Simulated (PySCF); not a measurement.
The PySCF input:
```python
from pyscf import gto, scf, mcscf
import numpy

mol = gto.M(
    atom='''
Si   -1.03707030    0.35814637    0.23207245
F    -1.74914992   -0.51809760    1.33787192
F    -1.14910743    1.86423490    0.68802060
F    -1.90521009    0.19256663   -1.07731668
O     0.47219515   -0.01995508    0.03637194
Si    1.63870030   -1.06902852   -0.47263341
N     3.01549968   -0.05548155   -0.50519068
H     1.31330265   -1.49228170   -1.82882523
H     1.60202136   -2.15744987    0.50645717
H     3.08360103    0.72343310    0.13047835
H     3.92340294   -0.42167562   -0.73207996
''',
    basis='sto-3g',
    verbose=4,
)

mf = scf.RHF(mol)
mf.kernel()
mc = mcscf.CASSCF(mf, 6, 4)
mc.fix_spin_(ss=0.0)
mc.kernel()
occ = numpy.linalg.eigvalsh(mc.fcisolver.make_rdm1(mc.ci, mc.ncas, mc.nelecas))[::-1]
ss = mc.fcisolver.spin_square(mc.ci, mc.ncas, mc.nelecas)[0]
print('natural occupations', occ.round(4), ' <S^2>', round(ss, 4))
```

Question: What is the computed SCF-reference Mulliken (on the basis functions themselves) charges in atom order (CASSCF(4,6)/STO-3G (PySCF))?

Answer: Si1 1.41, F2 -0.37, F3 -0.36, F4 -0.37, O5 -0.70, Si6 1.06, N7 -0.63, H8 -0.17, H9 -0.18, H10 0.16, H11 0.15

Question: What is the computed SCF-reference HOMO energy (CASSCF(4,6)/STO-3G)?

Answer: -8.49 eV

Question: What natural occupations of the active orbitals does CASSCF(4,6)/STO-3G give?

Answer: 1.99, 1.98, 0.02, 0.01, 0.00, 0.00

Question: Give the SCF-reference HOMO-LUMO gap at the level CASSCF(4,6)/STO-3G.

Answer: 19.86 eV

Question: Estimate the nuclear repulsion energy that CASSCF(4,6)/STO-3G returns for this input.

Answer: 506.3528 Eh

Question: What is the computed number of basis functions (CASSCF(4,6)/STO-3G)?

Answer: 47
